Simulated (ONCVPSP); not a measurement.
Pseudopotential generation for Th (Z = 90): ONCV, LDA (Perdew-Wang 92), scalar-relativistic.

ONCVPSP 4.0.1 input, shortened (lines: element, Z, core and valence counts, functional; n l f; lmax; l rc ep ncon nbas qcut; lloc lpopt rc5 dvloc0; l nproj debl; icmod fcfact rcfact), LDA (Perdew-Wang 92), scalar-relativistic:

```
  Th 90.00   13    4  -001012      upf
    1    0    2.00
    2    0    2.00
    2    1    6.00
    3    0    2.00
    3    1    6.00
    3    2   10.00
    4    0    2.00
    4    1    6.00
    4    2   10.00
    4    3   14.00
    5    0    2.00
    5    1    6.00
    5    2   10.00
    6    0    2.00
    6    1    6.00
    6    2    2.00
    7    0    2.00
    3
    0    2.65    0.00    5   10    4.60
    1    1.85    0.00    3    7    4.70
    2    3.80    0.00    4    8    3.40
    3    3.35    0.03    4    9    3.10
    4    5    1.55   -2.00
    0    3    2.10
    1    2    3.20
    2    1    2.30
    3    2    3.90
    3    6.00    1.75
```

In the f channel the program set the typed energies aside and used -0.147, 3.753 Ha.

* Cutoffs needed: 11 Ha and 44 Ha (the cutoffs (Ha) at which the residual kinetic energy of the hardest occupied pseudo-wave falls to 1 and 0.1 mHa per electron) The cutoffs count occupied waves only; projector 2 of the f channel, the hardest unoccupied one, needs 37 Ha at the loose tolerance.
* Ghost test: no bound ghost flagged; GHOST(+) flagged for s at 5.3 eV, d at 21.3 eV, p at 81.6 eV
* Largest excitation error: -67 meV (all-electron minus pseudo) for 6s2 6p6 6d1 7s0, out of 4 test configurations
* rms error of d²Exc/dni dnj: 5.14 mHa without and 3.11 mHa with the model core

Timing: the ONCVPSP run behind this needed 5.8 s of wall time on one thread (processor not recorded).
